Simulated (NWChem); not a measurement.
System: In₂N₂H₄Cl₄; SMILES of its parts [NH2][In]([Cl])[Cl].[In]([Cl])([Cl])[NH2]

The following NWChem deck was run.

```
start job
memory heap 200 mb stack 900 mb global 1100 mb
geometry units angstroms noautoz
  In     0.000000     1.632497     0.000000
  In     0.000000    -1.632497     0.000000
  N      0.000000     0.000000     1.474344
  H     -0.819744     0.000000     2.084852
  H      0.819744     0.000000     2.084852
  Cl     2.052341     2.764473     0.000000
  Cl    -2.052341     2.764473     0.000000
  N      0.000000     0.000000    -1.474344
  H      0.819744     0.000000    -2.084852
  H     -0.819744     0.000000    -2.084852
  Cl     2.052341    -2.764473     0.000000
  Cl    -2.052341    -2.764473     0.000000
end
basis spherical
  * library def2-svp
end
ecp
  In library def2-ecp
end
dft
  xc mn15
  grid xfine
  iterations 150
  semidirect filesize 400000000
  mulliken
end
task dft gradient
```

Output (shortened):

```
             Northwest Computational Chemistry Package (NWChem) 7.3.0
             --------------------------------------------------------

 D2H symmetry detected

                             Geometry "geometry" -> ""
                             -------------------------

 Output coordinates in angstroms (scale by  1.889725989 to convert to a.u.)

  No.       Tag          Charge          X              Y              Z
 ---- ---------------- ---------- -------------- -------------- --------------
    1 In                  49.0000     0.00000000     1.63249700     0.00000000
    2 In                  49.0000     0.00000000    -1.63249700     0.00000000
    3 N                    7.0000     0.00000000     0.00000000     1.47434400
    4 H                    1.0000    -0.81974400     0.00000000     2.08485200
    5 H                    1.0000     0.81974400     0.00000000     2.08485200
    6 Cl                  17.0000     2.05234100     2.76447300     0.00000000
    7 Cl                  17.0000    -2.05234100     2.76447300     0.00000000
    8 N                    7.0000     0.00000000     0.00000000    -1.47434400
    9 H                    1.0000     0.81974400     0.00000000    -2.08485200
   10 H                    1.0000    -0.81974400     0.00000000    -2.08485200
   11 Cl                  17.0000     2.05234100    -2.76447300     0.00000000
   12 Cl                  17.0000    -2.05234100    -2.76447300     0.00000000

 Effective nuclear repulsion energy (a.u.)    2282.5162288553

      Symmetry information
      --------------------

 Group name             D2h
 Group number             26
 Group order               8
 No. of unique centers     4

                                 NWChem DFT Module
                                 -----------------

 Summary of "ao basis" -> "ao basis" (spherical)
 ------------------------------------------------------------------------------
       Tag                 Description            Shells   Functions and Types
 ---------------- ------------------------------  ------  ---------------------
 In                         def2-svp                10       26   4s4p2d
 N                          def2-svp                 6       14   3s2p1d
 H                          def2-svp                 3        5   2s1p
 Cl                         def2-svp                 8       18   4s3p1d

      Symmetry analysis of basis
      --------------------------

        ag         36
        au          9
        b1g        21
        b1u        22
        b2g        14
        b2u        29
        b3g        15
        b3u        26

            General Information
            -------------------
          SCF calculation type: DFT
          Wavefunction type:  closed shell.
          No. of atoms     :    12
          No. of electrons :   128
           Alpha electrons :    64
            Beta electrons :    64
          Charge           :     0
          Spin multiplicity:     1
          Use of symmetry is: on ; symmetry adaption is: on
          Maximum number of iterations: 150
          AO basis - number of functions:   172
                     number of shells:    76
          Convergence on energy requested:  1.00D-06
          Convergence on density requested:  1.00D-05
          Convergence on gradient requested:  5.00D-04

              XC Information
              --------------
                         MN15 Method XC Functional
                     Hartree-Fock (Exact) Exchange  0.440
                          MN15 Exchange Functional  1.000
                        MN15 Correlation Potential  1.000

             Grid Information
             ----------------
          Grid used for XC integration:  xfine
          Radial quadrature: Mura-Knowles
          Angular quadrature: Lebedev.
          Tag              B.-S. Rad. Rad. Pts. Rad. Cut. Ang. Pts.
          ---              ---------- --------- --------- ---------
          In                  1.55      205          13.0      1454
          N                   0.65      100          11.0      1454
          H                   0.35      100          12.0      1202
          Cl                  1.00      125          14.0      1454
          Grid pruning is: on
          Number of quadrature shells:   530
          Spatial weights used:  Erf1

      Superposition of Atomic Density Guess
      -------------------------------------

 Sum of atomic energies:       -2383.88015981

      Non-variational initial energy
      ------------------------------

 Total energy =   -2327.864760
 1-e energy   =   -5547.191718
 2-e energy   =    2123.365763
 HOMO         =      -0.374892
 LUMO         =      -0.076195

      Symmetry analysis of molecular orbitals - initial
      -------------------------------------------------

  Numbering of irreducible representations:

     1 ag          2 au          3 b1g         4 b1u         5 b2g
     6 b2u         7 b3g         8 b3u

  Orbital symmetries:

     1 b1g         2 b3u         3 b2u         4 ag          5 ag
     6 b1u         7 b2u         8 ag          9 b3u        10 b1g
    11 b2u        12 ag         13 b3u        14 b1g        15 b2u
    16 ag         17 b1u        18 b3g        19 b3u        20 b2g
    21 b1g        22 au         23 ag         24 b2u        25 ag
    26 b3u        27 b1g        28 b2u        29 b1u        30 b3g
    31 ag         32 b1u        33 b2u        34 ag         35 b3u
    36 b1g        37 ag         38 b3g        39 b2g        40 au
    41 b2u        42 b1u        43 b2u        44 b3u        45 ag
    46 b1g        47 ag         48 b3u        49 b2g        50 b2u
    51 ag         52 b1g        53 b3u        54 b3g        55 b1u
    56 b2u        57 ag         58 au         59 b2g        60 b3u
    61 b1g        62 b1u        63 b2u        64 b3g        65 ag
    66 b2u        67 b1u        68 ag         69 b3u        70 b3g
    71 b2u        72 b1g        73 ag         74 b3u

------------------------------------------------------------
EAF file 0: "./job.aoints.0" size=36175872 bytes
------------------------------------------------------------
               write      read    awrite     aread      wait
               -----      ----    ------     -----      ----
     calls:       69         0         0         0         0
   data(b): 3.62e+07  0.00e+00  0.00e+00  0.00e+00
   time(s): 0.00e+00  0.00e+00  0.00e+00  0.00e+00  0.00e+00
rate(mb/s): 0.00e+00  0.00e+00
------------------------------------------------------------

     ---------------------------------------------
      Total Density - Mulliken Population Analysis
     ---------------------------------------------

    Atom       Charge   Shell Charges
 -----------   ------   -------------------------------------------------------
    1 In  21    19.63   2.59 -0.60  0.60  0.16  3.23  2.76  0.56  0.20  9.71  0.40
    2 In  21    19.63   2.59 -0.60  0.60  0.16  3.23  2.76  0.56  0.20  9.71  0.40
    3 N    7     7.79   1.99  1.02  0.51  2.47  1.80  0.01
    4 H    1     0.74   0.59  0.12  0.04
    5 H    1     0.74   0.59  0.12  0.04
    6 Cl  17    17.55   2.00  1.99  1.23  0.72  5.94  2.18  3.47  0.01
    7 Cl  17    17.55   2.00  1.99  1.23  0.72  5.94  2.18  3.47  0.01
    8 N    7     7.79   1.99  1.02  0.51  2.47  1.80  0.01
    9 H    1     0.74   0.59  0.12  0.04
   10 H    1     0.74   0.59  0.12  0.04
   11 Cl  17    17.55   2.00  1.99  1.23  0.72  5.94  2.18  3.47  0.01
   12 Cl  17    17.55   2.00  1.99  1.23  0.72  5.94  2.18  3.47  0.01

   convergence    iter        energy       DeltaE   RMS-Dens  Diis-err
 ---------------- ----- ----------------- --------- --------- ---------
 d= 0,ls=0.0,diis     1  -2330.9904538952 -3.43D+03  9.80D-03  1.89D+00
 d= 0,ls=0.0,diis     2  -2331.0843600169 -9.39D-02  4.82D-03  3.75D-01
 d= 0,ls=0.0,diis     3  -2331.1205361652 -3.62D-02  1.88D-03  1.31D-01
 d= 0,ls=0.0,diis     4  -2331.1375768417 -1.70D-02  1.81D-04  1.44D-03
 d= 0,ls=0.0,diis     5  -2331.1376903070 -1.13D-04  6.40D-05  1.77D-04
  Resetting Diis
 d= 0,ls=0.0,diis     6  -2331.1377073666 -1.71D-05  2.71D-05  3.35D-05
 d= 0,ls=0.0,diis     7  -2331.1377112773 -3.91D-06  5.80D-06  2.31D-07
 d= 0,ls=0.0,diis     8  -2331.1377112779 -6.53D-10  2.95D-06  3.34D-07

         Total DFT energy =    -2331.137711277923
      One electron energy =    -5550.453670719989
           Coulomb energy =     2283.788830837792
    Exchange-Corr. energy =     -160.434066222198
 Nuclear repulsion energy =     1095.961194826471

 Numeric. integr. density =      128.000000290381

                  Occupations of the irreducible representations
                  ----------------------------------------------

[...]

                         DFT ENERGY GRADIENTS

    atom               coordinates                        gradient
                 x          y          z           x          y          z
   1 In      0.000000   3.084972   0.000000    0.000000  -0.000770   0.000000
   2 In      0.000000  -3.084972   0.000000    0.000000   0.000770   0.000000
   3 N       0.000000   0.000000   2.786106    0.000000   0.000000   0.003647
   4 H      -1.549092   0.000000   3.939799    0.002195   0.000000  -0.001247
   5 H       1.549092   0.000000   3.939799   -0.002195   0.000000  -0.001247
   6 Cl      3.878362   5.224096   0.000000    0.003442   0.002047   0.000000
   7 Cl     -3.878362   5.224096   0.000000   -0.003442   0.002047   0.000000
   8 N       0.000000   0.000000  -2.786106    0.000000   0.000000  -0.003647
   9 H       1.549092   0.000000  -3.939799   -0.002195   0.000000   0.001247
  10 H      -1.549092   0.000000  -3.939799    0.002195   0.000000   0.001247
  11 Cl      3.878362  -5.224096   0.000000    0.003442  -0.002047   0.000000
  12 Cl     -3.878362  -5.224096   0.000000   -0.003442  -0.002047   0.000000
```

Level: MN15/def2-SVP with def2 effective core potentials on In. Structure relaxed at the PBE0/def2-SVP level. No frequency run checked for a minimum. def2 effective core potentials on In; no spin-orbit coupling.
